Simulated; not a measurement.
The chlorine ion Cl9+, 8 electrons, occupied as [He] 2s2 2p4.

All-electron calculation, Dirac Kohn-Sham, BLYP, spin-unpolarised, spherical densities, point nucleus; open shells are shared between the two j in proportion to 2j + 1. Program: a radial shooting solver on a logarithmic mesh with Libxc functionals.

Energy parts (hartree):
| part | energy |
|---|---|
| total | -418.81730 |
| kinetic | 421.38997 |
| electron-nucleus | -920.74304 |
| Hartree | 101.72377 |
| exchange-correlation | -21.18799 |

Orbitals (lengths in bohr, moments of r in powers of bohr; r(90%) holds 90 % of the orbital's charge):
| orbital | occ. | eigenvalue (hartree) | <1/r> | <r> | r(90%) | small-component weight |
|---|---|---|---|---|---|---|
| 1s1/2 | 2 | -111.6467 | 16.70 | 0.09078 | 0.162 | 3.67e-03 |
| 2s1/2 | 2 | -17.96182 | 3.517 | 0.4195 | 0.649 | 6.48e-04 |
| 2p1/2 | 1.33333 | -16.02211 | 3.449 | 0.3727 | 0.610 | 6.28e-04 |
| 2p3/2 | 2.66667 | -15.94830 | 3.424 | 0.3746 | 0.613 | 6.25e-04 |
| 3s1/2 | 0 | -6.53987 | 1.308 | 1.096 | 1.58 | 2.01e-04 |
| 3p1/2 | 0 | -5.98024 | 1.262 | 1.094 | 1.61 | 1.90e-04 |
| 3p3/2 | 0 | -5.96546 | 1.257 | 1.097 | 1.61 | 1.89e-04 |

The highest occupied level is 2p3/2 at -433.98 eV. For comparison, the ionisation energy in NIST's Atomic Spectra Database is 456.7 eV (semi-empirical). In exact Kohn-Sham theory the highest level is minus the ionisation energy, but local and semilocal functionals leave it too shallow, through self-interaction and a potential that decays too fast; potentials with the right tail come closer.

Beside tabulated values, note that spin-unpolarised runs miss the spin-polarisation part of the exchange energy of open shells.

The calculation behind this needed 0.05 s of wall time on one thread (processor not recorded).
